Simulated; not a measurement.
BeMe(SeMe) (C2H6BeSe) was relaxed with r2SCAN-D4 (def2-SVP) in these states: charge +1 doublet, neutral singlet. The geometries follow in no particular order.

A:

Cartesian coordinates in Å:
```
Be -0.477 -0.703 0.431
C -0.822 -0.329 2.027
H -1.556 0.491 2.128
H 0.076 -0.024 2.597
H -1.248 -1.195 2.567
Se -0.056 -1.170 -1.510
C 0.888 0.510 -1.977
H 0.200 1.364 -1.944
H 1.249 0.377 -3.005
H 1.746 0.679 -1.314
```

B:

```xyz
10

Be    0.326    0.447    0.833
C    -0.270   -0.170    2.231
H     0.096   -1.193    2.437
H    -1.375   -0.225    2.240
H     0.020    0.446    3.104
Se    1.087    1.231   -1.075
C     0.153    0.031   -2.283
H     0.491   -1.000   -2.083
H     0.404    0.336   -3.306
H    -0.931    0.098   -2.097
```

Task: Judge from the bond lengths which geometry belongs to which state (an estimate).

Result: A is the neutral singlet (Be1–Se6 2.040 Å, Se6–C7 1.982 Å, Be1–C2 1.676 Å); B is the charge +1 doublet (Be1–Se6 2.199 Å, Se6–C7 1.942 Å, Be1–C2 1.641 Å).

Time and hardware: of two timed runs behind this (r2SCAN-D4/def2-SVP relaxation; inputs of 10 atoms), the shorter needed 20 s of wall time and the longer 21 s, on 4 threads of AMD EPYC 7R43. The hosts were shared with other jobs. The program was a development build.
